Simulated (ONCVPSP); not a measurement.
# How hard is this Si (Z = 14) ONCV potential?

| Property | Result |
| --- | --- |
| Element | silicon |
| Generator | ONCVPSP 4.0.1 |
| Type | optimised norm-conserving Vanderbilt (ONCV) |
| Functional | LDA (Perdew-Wang 92) |
| Relativity | scalar-relativistic |
| Frozen core | [Ne] |
| Valence charge | 4 |
| Reference configuration | 3s2 3p1 (charge +1) |
| Partial waves | 3s: rc 1.70 bohr, ncon 4, nbas 8, qcut 4 1/bohr, 3 projectors, debl 2 Ha; 3p: rc 1.95 bohr, ncon 4, nbas 8, qcut 3.4 1/bohr, 3 projectors, debl 3.8 Ha; d scattering state at 0.21 Ha: rc 1.90 bohr, ncon 4, nbas 7, qcut 5.5 1/bohr, 2 projectors, debl 0.5 Ha |
| Local potential | polynomial inside 1.60 bohr (lpopt 5, dvloc0 2 Ha) |
| Core correction | none |

Problem. For each optimised wave give the share of its norm inside rc, the residual kinetic energy above qcut (Ha) and the cutoffs (Ha) for errors of 10, 1, 0.1 and 0.01 mHa per electron.

Solution.

```csv
wave,norm inside rc,residual KE,10 mHa,1 mHa,0.1 mHa,0.01 mHa
3s,0.355,8.9e-04,5.2,7.9,29.4,56.6
s projector 2,0.097,2.4e-03,6.5,9.6,45.6,80.7
s projector 3,0.067,2.5e-02,9.6,38.4,97.0,109.7
3p,0.338,2.1e-04,2.3,3.5,11.4,46.4
p projector 2,0.101,2.5e-02,6.6,10.9,34.0,62.7
p projector 3,0.097,1.2e+00,13.9,23.2,82.2,95.4
d projector 1,0.142,1.5e-04,7.5,11.9,17.0,43.3
d projector 2,0.260,6.9e-04,10.5,14.5,22.8,42.1
```

The occupied waves need 7.9 Ha and 29 Ha for 1 and 0.1 mHa.

Time and hardware: the ONCVPSP run behind this needed 3.4 s of wall time on one thread (processor not recorded).
